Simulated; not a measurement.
Task: Lr+, 102 electrons, occupied as [Xe] 4f14 5d10 5f14 6p6 7s2 6f2 (not the ground configuration). All-electron calculation, Dirac Kohn-Sham, PBE, spin-unpolarised, spherical densities, point nucleus; open shells fill j = l - 1/2 first. Program: a radial shooting solver on a logarithmic mesh with Libxc functionals. Some entries of the table are withheld. Estimate them.

orbital  occ.  eigenvalue (Ry)  r(max) (bohr)  <1/r> (bohr^-1)
1s1/2       2        -11309.88       0.006450            154.8
2s1/2       2        -2211.018        0.04031            40.21
2p1/2       2        -2137.576        0.02769            39.97
2p3/2       4        -1634.362        0.03820            26.01
3s1/2       2        -578.7518         0.1148            14.34
3p1/2       2        -545.7760         0.1056            14.19
3p3/2       4        -426.4126         0.1261            10.47
3d3/2       4        -377.4350        0.09608            10.38
3d5/2       6        -355.1314         0.1013            9.734
4s1/2       2        -158.2418         0.2545            6.131
4p1/2       2        -142.9866         0.2498            6.000
4p3/2       4        -110.1561         0.2882            4.732
4d3/2       4        -86.96616            (1)            4.561
4d5/2       6        -81.26388            (2)            4.334
4f5/2       6        -50.70513            (3)            4.103
4f7/2       8        -49.09377            (4)            4.017
5s1/2       2        -38.63227         0.5147            2.792
5p1/2       2        -32.26036         0.5243            2.672
5p3/2       4        -23.54841         0.6000            2.182
5d3/2       4        -14.44714         0.6310              (5)
5d5/2       6        -13.17437         0.6541              (6)
6s1/2       0         -7.19015          1.065            1.182
6p1/2       2              (7)          1.143            1.064
6p3/2       4              (8)          1.344           0.8635
5f5/2       6         -3.01614         0.7531            1.403
5f7/2       8         -2.81047         0.7688            1.365
6d3/2       0         -1.51151          1.699           0.6296
7s1/2       2         -1.45183          2.467           0.4710
6d5/2       0         -1.39157          1.783           0.5966
6f5/2       2         -0.23295          5.075           0.2051
6f7/2       0         -0.23079          5.155           0.2025

Result: 
(1) 4d3/2 r(max) (bohr): 0.2746
(2) 4d5/2 r(max) (bohr): 0.2850
(3) 4f5/2 r(max) (bohr): 0.2365
(4) 4f7/2 r(max) (bohr): 0.2409
(5) 5d3/2 <1/r> (bohr^-1): 1.965
(6) 5d5/2 <1/r> (bohr^-1): 1.872
(7) 6p1/2 eigenvalue (Ry): -5.19507
(8) 6p3/2 eigenvalue (Ry): -3.68835

Timing: the calculation behind this took 0.26 s of wall time on one thread (processor not recorded).
